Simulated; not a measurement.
Reaction (ligand exchange at the Si–C bond): `B[SiH2]CS` + `BO` → `BO[SiH2]B` + CH₃SH

Isolated molecules relaxed with PBE0-D4/def2-TZVP; ΔE leaves out vibrations. CCSD(T)/CBS is the MP2 limit (def2-TZVPP, def2-QZVPP) plus CCSD(T) − MP2 in def2-TZVPP, frozen cores. This one scheme is used for every species. Functionals use def2-TZVPP. One conformer a species, not always the lowest.

```csv
level,ΔE (kJ/mol)
ωB97X-V,-87.7
BLYP,-92.0
```

What does CCSD(T)/CBS give? (Estimate.)

The calculation gave: -86.7 kJ/mol. The listed levels differ from it by -1.0, -5.3 kJ/mol.

Largest T1 diagnostic among the species: 0.014.

From BLYP to BHLYP (50 % exact exchange), in def2-TZVPP and without D4, ΔE moves by −9.0 kJ/mol. In def2-TZVPP, CCSD(T) changes the Hartree–Fock value by +25.0 kJ/mol (the triples alone add +3.6 kJ/mol) and MP2 changes it by +25.2 kJ/mol.

CCSD(T)/CBS has its own doubt, a few kJ/mol and more with outer-core shells, so smaller differences from it don't rank the levels.

Wall times of runs on species here: PBE0-D4/def2-TZVP vibrational analysis (4 runs), 7.5 s to 3.8 min each. They ran on 2 to 4 threads of various Arm Neoverse and Intel Xeon processors (where recorded). Some shared hosts; development build.
